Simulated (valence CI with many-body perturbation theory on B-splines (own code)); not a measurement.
Energy levels of Fm⁹³⁺

Computed by relativistic CI+MBPT: five valence electrons over a frozen Dirac-Fock core [He], radial functions for each j: 11 s, 11 p, 10 d, 8 f, 5 g, 2 h, with the one-electron correlation potential Σ1 (screened to all orders), the two-electron term Σ2, the three-electron term Σ3, Breit, model QED; selected single and double excitations, second order for the rest, scaled by the run's own slope (own B-spline code, finite nucleus).

No measured spectrum was set against this ion. As an estimate, large intervals hold to a few tenths of a per cent, small ones and those within an open d or f shell to about a per cent. Among the levels kept, up to 7700 cm⁻¹ of a level comes from second order outside the variational space, and about a tenth of that is noise between levels of different J, which matters for small intervals.

Levels 91 to 135 of 137, with energies above the lowest level, (2s^2 2p1/2^2 2p3/2) J=3/2. "Leading %" is the weight of the configuration and term that name the level; weights of strongly mixed levels are sums over their largest components and can fall short. In the jj column 3d3/2^4 stands for four electrons in 3d with j = 3/2. Lifetimes count E1, E2, E3, M1 and M2 decay at the calculated energies, and are blank where another channel may lead or the interval is too uncertain; long ones can be off by a factor of two.

```tsv
No.	Configuration	Term	J	E (Ry)	Leading %	Second component	Lifetime	Leading jj
91	2s2.2p2.5d	2D	3/2	1970.8	44	31 % 2s2.2p2.5d 4F	2.09 fs	2s^2 2p1/2^2 5d3/2 (100 %)
92	2s2.2p2.5d	2D	5/2	1977.4	38	17 % 2s2.2p2.5d 4D	831 as	2s^2 2p1/2^2 5d5/2 (100 %)
93	2s2.2p2.5f	2F°	5/2	1978.2	43	29 % 2s2.2p2.5f 4G°	1.63 fs	2s^2 2p1/2^2 5f5/2 (100 %)
94	2s2.2p2.5f	2F°	7/2	1981.2	38	17 % 2s2.2p2.5f 2G°	1.68 fs	2s^2 2p1/2^2 5f7/2 (100 %)
95	2s2.2p2.5g	2G	7/2	1981.2	42	27 % 2s2.2p2.5g 4H	2.87 fs	2s^2 2p1/2^2 5g7/2 (100 %)
96	2s2.2p2.5g	2G	9/2	1982.9	39	17 % 2s2.2p2.5g 4F	2.94 fs	2s^2 2p1/2^2 5g9/2 (100 %)
97	2s2.2p2.3s	4P	5/2	2052.9	66	34 % 2s2.2p2.3s 2D	2.21 fs	2s^2 2p3/2^2 3s (99 %)
98	2s2.2p2.3s	2P	3/2	2054.2	55	33 % 2s2.2p2.3s 2D	695 as	2s^2 2p3/2^2 3s (99 %)
99	2s2.2p2.3s	2S	1/2	2060.8	66	22 % 2s2.2p2.3s 4P	1.18 fs	2s^2 2p3/2^2 3s (99 %)
100	2s2.2p2.6s	4P	1/2	2066.2	45	33 % 2s2.2p2.6s 2S	3.30 fs	2s^2 2p1/2^2 6s (100 %)
101	2s2.2p2.6p	2P°	1/2	2067.6	48	37 % 2s2.2p2.6p 4D°	4.14 fs	2s^2 2p1/2^2 6p1/2 (100 %)
102	2s2.2p2.3p	2D°	5/2	2067.7	37	26 % 2s2.2p2.3p 2F°	35.3 fs	2s^2 2p3/2^2 3p1/2 (98 %)
103	2s2.2p2.3p	4P°	3/2	2067.7	28	19 % 2s2.2p2.3p 4S°	34.9 fs	2s^2 2p3/2^2 3p1/2 (98 %)
104	2s2.2p2.3p	2P°	1/2	2075.0	73	18 % 2s2.2p2.3p 4D°	36.2 fs	2s^2 2p3/2^2 3p1/2 (98 %)
105	2s.2p3.3s	6S°	5/2	2082.3	50	41 % 2s.2p3.3s 4D°	2.59 fs	2s 2p1/2 2p3/2^2 3s (100 %)
106	2s2.2p2.6p	2P°	3/2	2083.2	36	19 % 2s2.2p2.6p 4D°	9.51 fs	2s^2 2p1/2^2 6p3/2 (100 %)
107	2s2.2p2.6d	2D	3/2	2084.1	44	31 % 2s2.2p2.6d 4F	3.24 fs	2s^2 2p1/2^2 6d3/2 (100 %)
108	2s.2p3.3s	4D°	7/2	2085.4	100		2.07 fs	2s 2p1/2 2p3/2^2 3s (100 %)
109	2s.2p3.3s	4S°	3/2	2085.9	49	31 % 2s.2p3.3s 4D°	700 as	2s 2p1/2 2p3/2^2 3s (99 %)
110	2s2.2p2.6d	2D	5/2	2087.9	38	17 % 2s2.2p2.6d 4D	1.43 fs	2s^2 2p1/2^2 6d5/2 (100 %)
111	2s2.2p2.6f	2F°	5/2	2088.4	43	29 % 2s2.2p2.6f 4G°	2.77 fs	2s^2 2p1/2^2 6f5/2 (100 %)
112	2s.2p3.3s	2D°	5/2	2089.0	76	22 % 2s.2p3.3s 4D°	737 as	2s 2p1/2 2p3/2^2 3s (100 %)
113	2s2.2p2.6f	2F°	7/2	2090.1	38	17 % 2s2.2p2.6f 2G°	2.85 fs	2s^2 2p1/2^2 6f7/2 (100 %)
114	2s2.2p2.6g	2G	7/2	2090.2	42	27 % 2s2.2p2.6g 4H	4.88 fs	2s^2 2p1/2^2 6g7/2 (100 %)
115	2s2.2p2.6g	2G	9/2	2091.2	39	17 % 2s2.2p2.6g 4F	5.01 fs	2s^2 2p1/2^2 6g9/2 (100 %)
116	2s2.2p2.6h	2H°	9/2	2091.2	42	26 % 2s2.2p2.6h 4I°	7.55 fs	2s^2 2p1/2^2 6h9/2 (100 %)
117	2s2.2p2.6h	2H°	11/2	2091.8	39	18 % 2s2.2p2.6h 4G°	7.66 fs	2s^2 2p1/2^2 6h11/2 (100 %)
118	2s.2p3.3p	6P	3/2	2095.2	41	20 % 2s.2p3.3p 4D	1.13 fs	2s 2p1/2 2p3/2^2 3p1/2 (100 %)
119	2s.2p3.3s	4P°	1/2	2095.2	86	14 % 2s.2p3.3s 2P°	1.06 fs	2s 2p1/2 2p3/2^2 3s (100 %)
120	2s.2p3.3p	4F	5/2	2096.0	29	21 % 2s.2p3.3p 4P	657 as	2s 2p1/2 2p3/2^2 3p1/2 (100 %)
121	2s.2p3.3s	4P°	3/2	2097.8	54	43 % 2s.2p3.3s 2P°	930 as	2s 2p1/2 2p3/2^2 3s (100 %)
122	2s.2p3.3s	2S°	1/2	2097.9	56	44 % 2s.2p3.3s 4D°	528 as	2s 2p1/2 2p3/2^2 3s (100 %)
123	2s.2p3.3s	2D°	3/2	2098.0	84	12 % 2s.2p3.3s 4S°	555 as	2s 2p1/2 2p3/2^2 3s (100 %)
124	2s.2p3.3p	2F	7/2	2098.2	44	33 % 2s.2p3.3p 4F	482 as	2s 2p1/2 2p3/2^2 3p1/2 (100 %)
125	2s.2p3.3s	4S°	3/2	2098.9	49	28 % 2s.2p3.3s 2D°	1.38 fs	2s 2p1/2 2p3/2^2 3s (100 %)
126	2s.2p3.3s	2D°	5/2	2099.0	86	11 % 2s.2p3.3s 4D°	1.21 fs	2s 2p1/2 2p3/2^2 3s (100 %)
127	2s.2p3.3s	2P°	1/2	2101.9	96		1.13 fs	2s 2p1/2 2p3/2^2 3s (99 %)
128	2s.2p3.3p	4P	5/2	2104.0	50	27 % 2s.2p3.3p 2D	676 as	2s 2p1/2 2p3/2^2 3p1/2 (100 %)
129	2s.2p3.3p	4D	1/2	2107.6	72	22 % 2s.2p3.3p 2P	957 as	2s 2p1/2 2p3/2^2 3p1/2 (100 %)
130	2s.2p3.3p	4P	1/2	2109.5	52	26 % 2s.2p3.3p 2P	394 as	2s 2p1/2 2p3/2^2 3p1/2 (100 %)
131	2s.2p3.3p	2P	3/2	2109.5	29	27 % 2s.2p3.3p 4F	440 as	2s 2p1/2 2p3/2^2 3p1/2 (100 %)
132	2s.2p3.3p	2F	5/2	2109.7	62	17 % 2s.2p3.3p 2D	624 as	2s 2p1/2 2p3/2^2 3p1/2 (100 %)
133	2s.2p3.3p	2D	3/2	2110.1	37	36 % 2s.2p3.3p 4D	440 as	2s 2p1/2 2p3/2^2 3p1/2 (100 %)
134	2s.2p3.3p	2P	3/2	2116.3	39	23 % 2s.2p3.3p 2D	528 as	2s 2p1/2 2p3/2^2 3p1/2 (99 %)
135	2s.2p3.3p	4P	1/2	2116.4	42	33 % 2s.2p3.3p 2S	709 as	2s 2p1/2 2p3/2^2 3p1/2 (100 %)
```

Where two levels of one J and parity lie close, their mixing, g and order are uncertain.

Timing: the calculation behind this took 2.2 min (wall time) on one thread of Arm Neoverse V1. The host was shared, so the time is rough.
